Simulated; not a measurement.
Total energies of Cu(NCMe)(OtBu) (C₆H₁₂CuNO) from the program at PBE-D4/def2-TZVP, gas phase (1 Eh = 27.2114 eV = 2625.5 kJ/mol). The reference geometry is relaxed at PBE-D4/def2-SVP.

```xyz
21

Cu    0.119    1.131    0.373
N     0.523    2.677   -0.448
C     0.789    3.681   -0.997
C     1.118    4.919   -1.677
H     2.016    5.387   -1.224
H     0.276    5.638   -1.610
H     1.328    4.725   -2.749
O    -0.288   -0.345    1.294
C    -0.403   -1.631    0.740
C     0.929   -2.059    0.088
C    -0.747   -2.589    1.898
C    -1.530   -1.663   -0.315
H     0.901   -3.095   -0.310
H     1.171   -1.371   -0.751
H     1.748   -1.987    0.832
H     0.053   -2.547    2.665
H    -0.860   -3.640    1.558
H    -1.692   -2.267    2.379
H    -1.277   -0.977   -1.151
H    -2.477   -1.308    0.140
H    -1.697   -2.677   -0.736
```

```tsv
state	geometry	energy (Eh)
charge 0 singlet	reference	-2005.84399
charge 1 doublet	reference	-2005.58067
charge -1 doublet	reference	-2005.81427
charge -1 doublet	relaxed at PBE-D4/def2-SVP	-2005.85217
free Cu atom (doublet)	–	-1640.24447
free N atom (quartet)	–	-54.53214
free C atom (triplet)	–	-37.79597
free H atom (doublet)	–	-0.49962
free O atom (triplet)	–	-75.00967
```

Work out the vertical ionisation energy to the doublet.

E(charge 1 doublet) − E(charge 0 singlet) = -2005.58067 − (-2005.84399) = 0.26332 Eh = 7.17 eV. For comparison, −ε of the highest occupied level is 4.31 eV at this level, 2.86 eV less.

Work out the vertical electron affinity, to the doublet.

E(charge 0 singlet) − E(charge -1 doublet) = -2005.84399 − (-2005.81427) = -0.02972 Eh = -0.81 eV; negative, so the extra electron isn't bound. The basis lacks diffuse functions, which makes affinities too small.

Give the fundamental gap IE − EA, the Mulliken electronegativity (IE + EA)/2 and the hardness (IE − EA)/2.

From the values in Eh: IE − EA = 0.26332 − (-0.02972) = 0.29304 Eh = 7.97 eV; (IE + EA)/2 = 3.18 eV; (IE − EA)/2 = 3.99 eV. The HOMO–LUMO gap of the same run is 2.50 eV, 5.47 eV smaller than the fundamental gap.

How much does the charge -1 doublet relax, and what is the adiabatic electron affinity?

Relaxation: -2005.81427 − (-2005.85217) = 0.03790 Eh = 1.03 eV. Adiabatic electron affinity: 0.00818 Eh = 0.22 eV, without zero-point energy. 

What is the binding energy per atom against free atoms?

Atoms: 1 × (-1640.24447) + 1 × (-54.53214) + 6 × (-37.79597) + 12 × (-0.49962) + 1 × (-75.00967) = -2002.55754 Eh. Binding: -2002.55754 − (-2005.84399) = 3.28645 Eh = 89.43 eV, or 4.26 eV for each of 21 atoms (no zero-point energy, no counterpoise term).

At PBE-D4/def2-TZVP the highest occupied level of the charge -1 doublet lies above zero (up to 2.98 eV). By energy differences it is unbound by 0.81 eV (vertical, to the charge 0 singlet, at PBE-D4/def2-TZVP) and held by the finite basis. At PBE-D4/def2-TZVP the highest occupied level of the relaxed charge -1 doublet lies above zero (up to 1.42 eV). By energy differences its removal costs 0.22 eV (each at its own geometry, to the charge 0 singlet, at PBE-D4/def2-TZVP); self-interaction error and the lack of diffuse functions both raise the level. At PBE-D4/def2-TZVP the gap within one spin of the charge -1 doublet nearly closes, so an electron or hole may be smeared out by delocalisation error.

Run times: 4 timed runs behind this (PBE-D4/def2-TZVP single point; inputs of 21 atoms) took 10 to 40 s of wall time each, on 4 threads of Arm Neoverse V1. Launch command: `dft run in.yaml --threads 4 --pin off --events-out ev --progress --plain --max-ram 6963MiB`. The hosts were shared with other jobs. The program was a development build.
